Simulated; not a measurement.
Rn II, configuration [Hg] 6p5 (the NIST ground configuration).

Calculated with a radial shooting solver on a logarithmic mesh with Libxc functionals: scalar-relativistic Kohn-Sham, r2SCAN, spin-unpolarised, spherical densities, finite nucleus; meta-GGA in the generalised Kohn-Sham scheme; Fermi nuclear charge, rms radius 5.6915 fm.

Energy parts (eV):
| part | energy |
|---|---|
| total | -640821.79 |
| kinetic | 734353.15 |
| electron-nucleus | -1606537.78 |
| Hartree | 242785.64 |
| exchange-correlation | -11422.79 |

Orbitals (lengths in bohr, moments of r in powers of bohr; <r^-3> diverges for s and p1/2; r(90%) holds 90 % of the orbital's charge):
orbital  occ.  eigenvalue (eV)  r(90%)       <r^4>  <r^-3>
1s          2        -98678.50  0.0277   2.787e-07       -
2s          2        -18010.26  0.0985  0.00003937       -
2p          6        -15275.44  0.0948  0.00003380   35860
3s          2        -4437.363   0.239    0.001397       -
3p          6        -3660.944   0.248    0.001598    8493
3d         10        -2914.221   0.233    0.001231   994.5
4s          2        -1072.894   0.510     0.02948       -
4p          6        -817.6661   0.551     0.03995    2144
4d         10        -535.4618   0.591     0.05220   225.4
4f         14        -228.4479   0.639     0.07211   47.90
5s          2        -214.5376    1.09      0.6278       -
5p          6        -140.1483    1.25       1.062   441.6
5d         10         -56.7792    1.59       2.802   34.52
6s          2         -31.4511    2.67       22.00       -
6p          5         -16.2750    3.42       58.76   53.42

The highest occupied level is 6p at -16.275 eV. For comparison, the ionisation energy in NIST's Atomic Spectra Database is 19.0 eV (theoretical). In exact Kohn-Sham theory the highest level is minus the ionisation energy, but local and semilocal functionals leave it too shallow, through self-interaction and a potential that decays too fast; potentials with the right tail come closer. The electron density at the nucleus is 4.092e+06 e/bohr^3 (large components only). The density falls to 0.001 e/bohr^3 at r = 4.25 bohr.

Beside tabulated values, note that spin-unpolarised runs miss the spin-polarisation part of the exchange energy of open shells, and scalar-relativistic runs lack spin-orbit coupling.

Time and hardware: the calculation behind this needed 0.19 s (wall time) on one thread (processor not recorded).
